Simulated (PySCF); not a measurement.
Labels have come off several samples. The candidates:

A. SMILES C1OCC12COC2
B. SMILES C=N/N=C(/C=C)C
C. vinyl propionate
D. `C([Si](C)([SiH3])[SiH3])F`

Spectrum 1. $^{1}$H NMR (300 MHz, computed): δ 4.98 (m, 2H), 3.59 (s, 6H), 0.18 (s, 3H). $^{13}$C{$^{1}$H} NMR (computed): δ 82.1 (CH2), -4.3 (CH3).

Spectrum 2. $^{1}$H NMR (300 MHz, computed): δ 4.82 (s, 8H). $^{13}$C{$^{1}$H} NMR (computed): δ 82.9 (CH2), 44.7 (C).

Spectrum 3. $^{1}$H NMR (300 MHz, computed): δ 7.97 (m, 1H), 5.07 (m, 1H), 4.82 (m, 1H), 2.44 (q, 2H), 1.16 (t, 3H). $^{13}$C{$^{1}$H} NMR (computed): δ 176.8 (C), 149.3 (CH), 100.8 (CH2), 30.8 (CH2), 10.4 (CH3).

Spectrum 4. $^{1}$H NMR (300 MHz, computed): δ 6.70 (m, 1H), 6.14 (m, 1H), 6.07 (m, 1H), 5.58 (m, 1H), 5.52 (m, 1H), 1.81 (s, 3H). $^{13}$C{$^{1}$H} NMR (computed): δ 147.2 (CH), 131.9 (C), 121.0 (CH2), 113.6 (CH2), 11.6 (CH3).

PySCF calculation with structure optimised with GFN2-xTB, shielding tensors at PBE0/pcSseg-1 (GIAO) and spin–spin couplings from B3LYP/pcJ-1 (spin–dipole term left out of most H,H and C,H couplings); non-relativistic, fast rotation and ring inversion assumed for equivalent nuclei, isolated molecule, one computed conformer.

Chemical shifts δ = σref − σ; TMS for $^{1}$H (σref 31.72) and $^{13}$C (σref 186.93), all at this level. Multiplet labels drop J under 1 Hz and among equivalent protons, and merge close values. Unscaled 3J(H,H) run several per cent high. Splittings of carbon signals by F and P are missing where no couplings were computed. Where no couplings were computed, multiplicities follow the n + 1 count of equivalent neighbours, and m marks all less simple cases (inequivalent or close neighbours, rings, F or P nearby). Shifts are as computed. Against solution values, carbons near 30 ppm lie about +3 ppm off and those near 130 ppm about +5 ppm. Of 1211 compounds with measured shifts, 218 miss one by over three times the rms of a fit or turn the order of signals round; such compounds aren't used in these exercises.

Q: Which spectrum belongs to which compound?

A: 1–D, 2–A, 3–C, 4–B.

- Spectrum 1 (D): 2 $^{13}$C signals; δC 82.1 is an sp3 CH2 bonded to F and Si; δC -4.3 is a methyl carbon bonded to Si.
- Spectrum 2 (A): 2 $^{13}$C signals; δC 82.9 is an sp3 CH2 bonded to O; δC 44.7 is a quaternary sp3 carbon in a ring.
- Spectrum 3 (C): 5 $^{13}$C signals; δC 176.8 is an ester carbonyl carbon; δC 149.3 is an alkene carbon bearing oxygen.
- Spectrum 4 (B): 5 $^{13}$C signals; δC 147.2 is an alkene CH; δC 121.0 is a terminal =CH2 carbon.

Wall time of the runs: PBE0/pcSseg-1 NMR shielding (4 runs, 15 to 17 atoms), 17 to 60 s each; B3LYP/pcJ-1 indirect spin-spin coupling (15 atoms), 45 s. They ran on one thread of Arm Neoverse N1 (where recorded). The times give a sense of scale, and aren't a controlled comparison. Some hosts were shared, so the times are rough.
